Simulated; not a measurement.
A set of 12 reactions (redistribution), with CCSD(T)/CBS values in kJ/mol:

```json
{"reaction": "`[Cl][Al]1[CH2][CH2]1` + `[F][Ge]([F])([Br])[Br]` → `[Br][Al]1[CH2][CH2]1` + `[F][Ge]([F])([Cl])[Br]`", "ΔE": "5.4"}
{"reaction": "`[CH3][Al]([OH])[Br]` + `NB(S)[SiH2][SiH3]` → `[CH3][Al]([NH2])[Br]` + `OB(S)[SiH2][SiH3]`", "ΔE": "40.4"}
{"reaction": "`CC[SiH2][SnH3]` + `N[SiH]([SiH3])[SeH]` → `N[SiH]([SiH3])[SnH3]` + `CC[SiH2][SeH]`", "ΔE": "4.8"}
{"reaction": "`C[B]([SiH3])[SnH3]` + `F[C]1=[CH][AlH]1` → `CB(F)[SiH3]` + `[SnH3][C]1=[CH][AlH]1`", "ΔE": "-202.9"}
{"reaction": "`[SiH3]CC[SiH2][SiH2][GaH2]` + `OPO` → `OP[SiH2][GaH2]` + `O[SiH2]CC[SiH3]`", "ΔE": "-66.1"}
{"reaction": "`[SH][AlH][SH]` + `[F][Ga]([F])[Cl]` → `[F][Al]([SH])[SH]` + `[F][GaH][Cl]`", "ΔE": "-120.5"}
{"reaction": "`[AlH2][O][SiH2]Br` + `[NH2][Zn][OH]` → `O[SiH2][O][AlH2]` + `[NH2][Zn][Br]`", "ΔE": "-115.9"}
{"reaction": "`[OH][SnH]([Cl])[Br]` + `C[S][SnH2][Cl]` → `[OH][Sn]([Cl])([Cl])[Br]` + `C[S][SnH3]`", "ΔE": "22.9"}
{"reaction": "`[NH2][InH][NH2]` + `CB[BH][AlH][NH2]` → `CB[BH][InH][NH2]` + `[NH2][AlH][NH2]`", "ΔE": "-50.8"}
{"reaction": "`C[Se][GaH][F]` + `[OH][GeH2][SiH3]` → `C[Se][GeH2][OH]` + `[F][GaH][SiH3]`", "ΔE": "32.3"}
{"reaction": "`Cl[SiH2][NH][GeH2][Cl]` + `O[SiH2][SiH](Cl)Cl` → `O[SiH2][SiH2]Cl` + `[Cl][GeH2][NH][SiH](Cl)Cl`", "ΔE": "-3.4"}
{"reaction": "`CO[SiH](N)Cl` + `O[SiH](Cl)[SiH2]F` → `CO[Si@H](Cl)[Si@H](O)Cl` + `N[SiH2]F`", "ΔE": "-12.6"}
```

Program: an electronic-structure code. Geometries: PBE0-D4/def2-TZVP. ΔE: electronic, gas phase. CCSD(T)/CBS is the MP2 limit (def2-TZVPP, def2-QZVPP) plus CCSD(T) − MP2 in def2-TZVPP, frozen cores. This one scheme is used for every species. Functionals use def2-TZVPP. B3LYP here is the variant with VWN-RPA as its local correlation; programs differ in this. def2 core potentials past Kr. For Br, Ga, Ge, In, Se, Sn outer-core shells are correlated without core-valence functions, which leaves a few kJ/mol of doubt a bond. Scalar relativity is left out up to krypton. One conformer a species, not always the lowest. Close contacts that the SMILES don't draw, and that count in the energies: H···Ga 2.03 Å in `[SiH3]CC[SiH2][SiH2][GaH2]`; Ga···O 2.19 Å in `OP[SiH2][GaH2]`; H···B 1.32 Å in `CB[BH][AlH][NH2]`.

Problem. Give the mean, mean absolute and largest difference (level minus CCSD(T)/CBS, kJ/mol) for: r2SCAN-D4, PBE0-D4, B3LYP-D4, B2PLYP, r2SCAN, PBE0, B3LYP, HF/def2-TZVPP, MP2/def2-TZVPP, CCSD(T)/def2-TZVPP, HF/def2-QZVPP, MP2/def2-QZVPP, SCS-MP2/def2-QZVPP, HF/CBS(def2). (An estimate is asked.)

Solution. The calculation gave: 
```json
{"level": "r2SCAN-D4", "mean": "1.7", "mean absolute": "1.9", "largest": "11.2"}
{"level": "PBE0-D4", "mean": "3.0", "mean absolute": "3.4", "largest": "15.2"}
{"level": "B3LYP-D4", "mean": "-0.8", "mean absolute": "3.5", "largest": "-22.5"}
{"level": "B2PLYP", "mean": "-1.8", "mean absolute": "3.1", "largest": "-15.2"}
{"level": "r2SCAN", "mean": "1.5", "mean absolute": "1.7", "largest": "10.6"}
{"level": "PBE0", "mean": "2.3", "mean absolute": "2.9", "largest": "13.6"}
{"level": "B3LYP", "mean": "-2.0", "mean absolute": "4.5", "largest": "-24.7"}
{"level": "HF/def2-TZVPP", "mean": "-10.9", "mean absolute": "14.6", "largest": "-75.5"}
{"level": "MP2/def2-TZVPP", "mean": "-0.4", "mean absolute": "3.7", "largest": "-11.7"}
{"level": "CCSD(T)/def2-TZVPP", "mean": "-0.6", "mean absolute": "2.1", "largest": "8.6"}
{"level": "HF/def2-QZVPP", "mean": "-10.8", "mean absolute": "14.5", "largest": "-75.5"}
{"level": "MP2/def2-QZVPP", "mean": "0.0", "mean absolute": "2.9", "largest": "-10.3"}
{"level": "SCS-MP2/def2-QZVPP", "mean": "-1.5", "mean absolute": "3.1", "largest": "-9.6"}
{"level": "HF/CBS(def2)", "mean": "-10.8", "mean absolute": "14.5", "largest": "-75.5"}
```

The largest T1 diagnostic in the set is 0.017, for `[NH2][Zn][OH]` (customary mark 0.02).

CCSD(T)/CBS is a level of theory with its own doubt, and the functionals carry their triple-zeta basis error, so these figures describe this set and don't rank the functionals.

Wall-clock times of runs on species here (4 to 19 atoms): PBE0-D4/def2-TZVPP single point (48 runs), 1.1 to 7 s each on 2 to 4 threads, plus one NVIDIA H100 GPU for 6 of the runs; r2SCAN-D4/def2-TZVPP single point (48 runs), 1.9 to 8.5 s each on 2 to 4 threads, plus one NVIDIA H100 GPU for 6 of the runs; CCSD(T)/def2-QZVPP single point (3 runs), 5 s to 8.8 min each on 2 to 4 threads, plus one NVIDIA H100 GPU for 2 of the runs; MP2/def2-QZVPP single point (43 runs), 3.3 to 56 s each on 2 to 4 threads, plus one NVIDIA H100 GPU for 8 of the runs; CCSD(T)/def2-TZVPP single point (46 runs), 3.3 s to 5.5 min each on 2 to 4 threads, plus one NVIDIA H100 GPU for 9 of the runs; PBE0-D4/def2-TZVP vibrational analysis (37 runs), 31 s to 5.9 min each on 2 to 4 threads, plus one NVIDIA H100 GPU for 2 of the runs. They ran on various AMD EPYC, Arm Neoverse and Intel Xeon processors (where recorded). Some hosts and some GPUs were shared, so the times are rough. The program was a development build.
